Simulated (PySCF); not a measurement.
H8NSi3, charge +1, singlet, at a GFN2-xTB geometry (a state made from the parent by changing its charge). Base run: SCAN/STO-3G run with PySCF.

PySCF was given this input:
```python
from pyscf import gto, scf, dft

mol = gto.Mole()
mol.atom = '''
    Si   -1.550753    0.897164   -0.069124
    N    -0.109989    0.063632   -0.004903
    Si    0.014760   -1.749102   -0.268227
    Si    1.503498    0.870738    0.335902
    H    -2.776093    0.168033   -0.332544
    H    -1.545225    2.331998    0.139924
    H     0.782298   -1.879565   -1.500358
    H    -1.375201   -2.185253   -0.386892
    H     0.692071   -2.245250    0.922461
    H     1.915133    0.319008    1.620594
    H     1.183380    2.296228    0.378342
    H     2.348492    0.486180   -0.786929
'''
mol.basis = 'sto-3g'
mol.charge = 1
mol.spin = 0
mol.verbose = 5
mol.build()

mf = dft.RKS(mol)
mf.xc = 'scan'
mf.kernel()
```

The base run was repeated with changes; each row names its change, and settings that it needs were set with it.

```csv
change,ΔE vs base (mEh),grid points,electrons on the grid
base,0.000,149912,56.00002
grids.level = 1,-27.899,44136,56.00016
grids.prune = dft.gen_grid.treutler_prune,0.002,133496,56.00002
"grids.atom_grid = (99, 590)",15.016,386608,56.00000
grids.level = 2,-11.701,89752,56.00003
grids.prune = off,0.003,247616,56.00002
grids.becke_scheme = stratmann,0.001,149912,56.00002
"grids.atom_grid = (30, 110)",20.875,29608,55.99861
grids.radi_method = mura_knowles,20.509,142096,56.00002
"grids.atom_grid = (75, 302)",29.800,174208,56.00003
grids.prune = dft.gen_grid.sg1_prune,-0.047,59952,56.00007
```
